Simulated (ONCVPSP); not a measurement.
H ONCV: all-electron and pseudo phase curves

```
Element                 : H
Generator               : ONCVPSP 4.0.1
Type                    : optimised norm-conserving Vanderbilt (ONCV)
Functional              : PW91
Relativity              : scalar-relativistic
Frozen core             : none
Valence charge          : 1
Reference configuration : 1s0.5 (charge +0.5)
Partial waves           : 1s: rc 1.25 bohr, ncon 4, nbas 7, qcut 4.2 1/bohr, 1 projector; p scattering state at 0.13 Ha: rc 1.20 bohr, ncon 4, nbas 8, qcut 6.5 1/bohr, 2 projectors, debl 2.7 Ha
Local potential         : polynomial inside 1.10 bohr (lpopt 4, dvloc0 6 Ha)
Core correction         : none
```

The phase is arctan(r·R′/R) of the radial function R(r), unwrapped; energies in Ha, scanned from -2 to 5 Ha. A pole is an energy at which the radial function vanishes at the test radius. The pseudo phase is shifted by a multiple of π to meet the all-electron one at the reference energy, and phase errors are pseudo minus all-electron; the curves can meet again beyond the range given. Levels narrower than the energy grid can be missing from the lists of poles.

| channel | radius (bohr) | reference energy (Ha) | poles, all-electron | poles, pseudo | unbroken range about the reference energy with phases within 0.05 rad | phase error 1 Ha above the reference energy (rad) |
| --- | --- | --- | --- | --- | --- | --- |
| s | 1.27 | -0.47 | 0.99 | 1.08 | below 1.8 | +0.010 |
| p | 1.22 | 0.13 | none | none | the whole range | -0.000 |

Phases in the p channel:

```tsv
E (Ha)	all-electron	pseudo
-1.98	0.999	0.999
-1.62	0.937	0.937
-1.26	0.857	0.857
-0.90	0.752	0.752
-0.54	0.611	0.611
-0.18	0.420	0.420
0.18	0.170	0.170
0.54	-0.129	-0.129
0.90	-0.435	-0.435
1.26	-0.699	-0.699
1.62	-0.904	-0.904
1.98	-1.056	-1.056
2.34	-1.170	-1.170
2.70	-1.258	-1.258
3.06	-1.327	-1.327
3.42	-1.383	-1.383
3.78	-1.430	-1.430
4.14	-1.471	-1.471
4.50	-1.507	-1.507
4.86	-1.540	-1.540
```

Run time: the ONCVPSP run behind this needed 0.93 s on one thread (processor not recorded).
